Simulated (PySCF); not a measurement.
Identify the unknown among the candidates.

All candidates are C5H11NSi2.

| technique | computed result |
| --- | --- |
| Rotational structure | rotational constants A, B, C: 4.420, 0.593, 0.563 GHz [GFN2-xTB] |
| 1H NMR | chemical shifts (computed TMS as zero) by class: 5.23 (1 H), 3.97 (3 H), 3.04 (1 H), 1.87 (2 H), 1.87 (2 H), 0.09 (2 H) ppm [GIAO PBE0/pcSseg-1] |
| 13C NMR | chemical shifts (computed TMS as zero) by class: 129.8 (1 C), 21.7 (2 C), 18.2 (1 C), -6.1 (1 C) ppm [GIAO PBE0/pcSseg-1] |
| NMR, other nuclei | isotropic shieldings of nuclei other than C and H, by class: -31 (1 N), 355 (1 Si), 428 (1 Si) ppm [GIAO PBE0/pcSseg-1] |
| Dipole | 4.79 D [PBE0/pcSseg-1] |

The electronic properties come from PySCF, for the isolated species, density fitting. Levels stand in brackets. Isolated species at its GFN2-xTB geometry (one conformer only). NMR values are class means; diastereotopic atoms form classes of their own.

**Question.** Which candidate is it?
A. `N#C[C@H]1C[Si@H](C[SiH3])C1`
B. `[H]/N=C(\C[SiH3])CC#C[SiH3]`
C. `[SiH3]Cc1ccn([SiH3])c1`

**Answer.** A. It is `N#C[C@H]1C[Si@H](C[SiH3])C1`. Numbering: `[N:1]#[C:2][C@H:3]1[CH2:4][Si@H:5]([CH2:6][SiH3:7])[CH2:8]1`. Its formula, C5H11NSi2, gives 3 degrees of unsaturation: 1 ring and 2 π bonds in the structure found. 5 carbons fall into 4 classes; from least to most shielded: nitrile carbon [C2] (129.8 ppm), ring sp3 carbon bound to silicon [C4/C8] (21.7 ppm, 2 C), sp3 carbon next to a nitrile [C3] (18.2 ppm), chain sp3 carbon bound to silicon [C6] (-6.1 ppm). Hydrogen classes from least to most shielded: 1 H on an SiH silicon, Si5 (5.23 ppm), 3 H on an SiH3 silicon, Si7 (3.97 ppm), 1 H on an sp3 carbon next to a nitrile, C3 (3.04 ppm), 2 H on 2 like atoms (sp3 carbon bound to silicon), C4/C8 (1.87 ppm), 2 H on 2 like atoms (sp3 carbon bound to silicon), C4/C8 (1.87 ppm), 2 H on an sp3 carbon bound to silicon, C6 (0.09 ppm). The other shieldings belong to: -31 ppm, nitrile nitrogen [N1]; 355 ppm, SiH silicon [Si5]; 428 ppm, SiH3 silicon [Si7]. The optimised geometry has point group C1 and is an asymmetric top.

The others, at the same levels:
- `[H]/N=C(\C[SiH3])CC#C[SiH3]` fails: it has 5 carbon classes against 4; its computed 13C shifts are 179.1 (1 C), 116.2 (1 C), 82.7 (1 C), 34.8 (1 C), 24.6 (1 C) ppm, 1H shifts are 10.20 (1 H), 4.26 (3 H), 3.96 (3 H), 3.41 (2 H), 2.33 (2 H) ppm and rotational constant A is 2.402 GHz (against 4.420 GHz).
- `[SiH3]Cc1ccn([SiH3])c1` fails: it has 5 carbon classes against 4; its computed 13C shifts are 130.4 (1 C), 128.9 (1 C), 124.8 (1 C), 119.5 (1 C), 10.9 (1 C) ppm, 1H shifts are 6.63 (1 H), 6.45 (1 H), 6.40 (1 H), 5.05 (3 H), 3.90 (3 H), 2.24 (2 H) ppm and rotational constant A is 3.712 GHz (against 4.420 GHz).

Each candidate is one conformer, not necessarily the lowest. The conformers computed, where there is a choice (atom-mapped SMILES and torsion angles):
- `[N:1]#[C:2][C@H:3]1[CH2:4][Si@H:5]([CH2:6][SiH3:7])[CH2:8]1`: C4–Si5–C6–Si7 70°
- `[H]/[N:1]=[C:2](\[CH2:3][SiH3:4])[CH2:5][C:6]#[C:7][SiH3:8]`: N1–C2–C3–Si4 -92°, N1–C2–C5–C6 -122°
- `[SiH3:1][CH2:2][c:3]1[cH:4][cH:5][n:6]([SiH3:7])[cH:8]1`: Si1–C2–C3–C4 -83°

Cost: 3 timed runs behind this (PBE0/pcSseg-1 NMR shielding; inputs of 19 atoms) took 35 to 42 s of wall time each, on one thread of Arm Neoverse V1 or Arm Neoverse V2. The hosts were shared with other jobs, which can slow a run.
